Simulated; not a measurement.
Consider the redistribution: `F[Si](Cl)(Cl)[SiH2]Cl` + `CS[SiH]1CC1` → `CS[Si](F)(Cl)Cl` + `Cl[SiH2][SiH]1CC1`.

Calculated with an electronic-structure code (gas phase, PBE0-D4/def2-TZVP geometries, no zero-point term in ΔE). CCSD(T)/CBS adds triple-zeta CCSD(T) − MP2 to the extrapolated MP2 energy (def2 sets, frozen cores). DFT in def2-TZVPP. B3LYP here is the variant with VWN-RPA as its local correlation; programs differ in this. Each species was taken in one conformer, which may not be the lowest.

Task: Is it downhill or uphill in electronic energy at CCSD(T)/CBS, and by how much? (Estimate.)

Result: Computed: Downhill: ΔE = -23.0 kJ/mol.

Task: What do these levels give: r2SCAN-D4, B3LYP-D4, ωB97X-V, ωB97M-V, B2PLYP, PBE, r2SCAN, B3LYP, MP2/def2-TZVPP, SCS-MP2/def2-TZVPP, CCSD/def2-TZVPP, SCS-MP2/def2-QZVPP? (An estimate is asked.)

Result: Computed: r2SCAN-D4 -23.6, B3LYP-D4 -19.8, ωB97X-V -21.6, ωB97M-V -23.1, B2PLYP -19.7, PBE -18.9, r2SCAN -23.2, B3LYP -15.7, MP2/def2-TZVPP -25.9, SCS-MP2/def2-TZVPP -22.6, CCSD/def2-TZVPP -22.0, SCS-MP2/def2-QZVPP -21.7 kJ/mol.

Largest T1 diagnostic among the species: 0.011.

The D4 term adds −4.1 kJ/mol with B3LYP and −2.0 kJ/mol with PBE0; it sums over pairs of atoms, weighted by their polarisabilities, and B3LYP, whose exchange is more repulsive, gets the larger term. In def2-TZVPP, CCSD(T) changes the Hartree–Fock value by −9.7 kJ/mol (the triples alone add −1.8 kJ/mol) and MP2 changes it by −11.8 kJ/mol.

Wall times of runs on species here (8 to 13 atoms): PBE0-D4/def2-TZVPP single point (4 runs), 2.2 to 5.5 s each; wB97X-V/def2-TZVPP single point (4 runs), 4.8 to 12 s each; MP2/def2-QZVPP single point (4 runs), 17 to 24 s each; CCSD(T)/def2-TZVPP single point (4 runs), 53 s to 4.1 min each. They ran on 4 threads of various Arm Neoverse and Intel Xeon processors. The hosts were shared with other jobs. The program was a development build.
